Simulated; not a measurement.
Reaction: CH3N (SMILES C=N) → CH2N (SMILES [CH]=N, doublet) + H (doublet) (the C-H bond breaks). The radical is cis-HCNH, with both hydrogens on the same side of the C=N bond; the trans isomer lies lower, so the bond energy to it is smaller.
Each species at its own B3LYP-D3(BJ)/def2-TZVP minimum.

Property: bond dissociation energy (electronic), in kcal/mol. Open shells are spin-unrestricted; no spin-orbit coupling. CBS(X,Y): correlation extrapolated as X^-3, Hartree-Fock from the larger set (Q,5: extrapolated as (X+1)exp(-9√X)). A bracket is a step between two methods taken in the basis named. The functionals are non-relativistic, so their misses hold any scalar relativity. Double hybrids freeze cores in their MP2 part. 'core' is core correlation in cc-pwCVTZ, 'X2C' scalar relativity in cc-pVTZ-DK, both at CCSD(T). Where a partner has so few electrons that a lower coupled-cluster level is exact, that level stands in. The UHF reference of CH2N ([CH]=N, doublet) is spin-contaminated (<S^2> up to 0.08 over the pure value in the sets run).

CCSD(T)/CBS(cc-pVQZ,cc-pV5Z) + [CCSDT(Q) - CCSD(T)]/cc-pVTZ + [CCSDTQ - CCSDT(Q)]/cc-pVDZ + core + X2C gives 108.2 kcal/mol.

What does PBE/def2-TZVPD give here, and how do the other levels compare?

PBE gives 102.3 kcal/mol, 5.9 kcal/mol below it. Differences of the others: r2SCAN/def2-TZVPD -5.6; B3LYP/def2-TZVPD -3.3; PBE0/def2-TZVPD -4.4; wB97M-V/def2-TZVPD -0.9; B2PLYP/def2-TZVPD -3.5; CCSD(T)/CBS(cc-pVQZ,cc-pV5Z) + core + X2C 0.3 kcal/mol. Nearer than PBE: r2SCAN/def2-TZVPD, B3LYP/def2-TZVPD, PBE0/def2-TZVPD, wB97M-V/def2-TZVPD, B2PLYP/def2-TZVPD, CCSD(T)/CBS(cc-pVQZ,cc-pV5Z) + core + X2C.
